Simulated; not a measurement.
A geometry optimisation was started from the structure below. H8Si4 (intended: SMILES [SiH2]1[SiH2][SiH2][SiH2]1), flat 2D drawing taken as the geometry.

```xyz
12

Si     1.5789     0.0000     0.0000
Si     0.0000    -1.5789     0.0000
Si    -1.5789     0.0000     0.0000
Si     0.0000     1.5789     0.0000
H      2.6185     1.0396     0.0000
H      2.6185    -1.0396     0.0000
H      1.0396    -2.6185     0.0000
H     -1.0396    -2.6185     0.0000
H     -2.6185    -1.0396     0.0000
H     -2.6185     1.0396     0.0000
H     -1.0396     2.6185     0.0000
H      1.0396     2.6185     0.0000
```
Charge 0, spin multiplicity 1.

Method: PBE0/def2-TZVP, restricted.

After 7 energy evaluations the energy has fallen by 1.30 eV and the intended bonds are there. The end point (D4h): saddle of order 5, the four largest imaginary wavenumbers being 800i, 382i, 382i, 136i cm⁻¹. The lowest imaginary mode moves all eight hydrogens equally, twisting the SiH₂ groups out of the ring plane. The symmetry of the start probably held the run here.
Displaced along the imaginary mode, the structure relaxes by a further 6.83 eV and now the bonds are those of the previous point (now against before: Si–Si 2.37 against 2.48 Å; sorted bond angles differing by up to 62°). The end point (D4h): first-order saddle, 71i cm⁻¹. The lowest imaginary mode puckers the ring and moves mainly the hydrogens, all eight about equally.
Displaced along the imaginary mode, the structure relaxes by a further 0.064 eV and now the bonds are those of the previous point (now against before: another conformation, Si–Si–Si–Si torsions 27° against 0°). The end point (D2d): minimum.

Final geometry:
```xyz
12

Si     1.6166     0.0001    -0.2785
Si     0.0001    -1.6167     0.2778
Si    -1.6166    -0.0001    -0.2785
Si    -0.0001     1.6167     0.2778
H      2.9362     0.0001     0.4087
H      1.8324     0.0002    -1.7533
H      0.0001    -2.9362    -0.4097
H      0.0000    -1.8328     1.7525
H     -2.9362    -0.0001     0.4087
H     -1.8324    -0.0002    -1.7533
H     -0.0001     2.9362    -0.4097
H      0.0000     1.8328     1.7525
```

Bonds are judged by distance (1.2 times the sum of covalent radii, 1.32 for bridging hydrogen, 1.5 where pieces are held stiffly; atoms across a flat four-ring of two O, N, S or halogen bridges, and doubly bridged s-block atoms, are not joined).
